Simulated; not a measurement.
Species: B+. Configuration: [He] 2s2. All-electron calculation, Dirac Kohn-Sham, B86b exchange with PBE correlation, spin-unpolarised, spherical densities, point nucleus. Program: a radial shooting solver on a logarithmic mesh with Libxc functionals.

Unscreened Slater integrals over Kohn-Sham orbitals (hartree). Large and small components are both included. Empty in this configuration: 2p1/2.

integral            value
F0(2s1/2,2s1/2)   0.50976
F0(2s1/2,1s1/2)   0.71585
G0(2s1/2,1s1/2)  0.052855
F0(2s1/2,2p1/2)   0.50263
G1(2s1/2,2p1/2)   0.31358
F0(1s1/2,1s1/2)    2.8720
F0(1s1/2,2p1/2)   0.70117
G1(1s1/2,2p1/2)  0.068049
F0(2p1/2,2p1/2)   0.49828

Timing: the run behind this needed 0.06 s on one thread (processor not recorded).
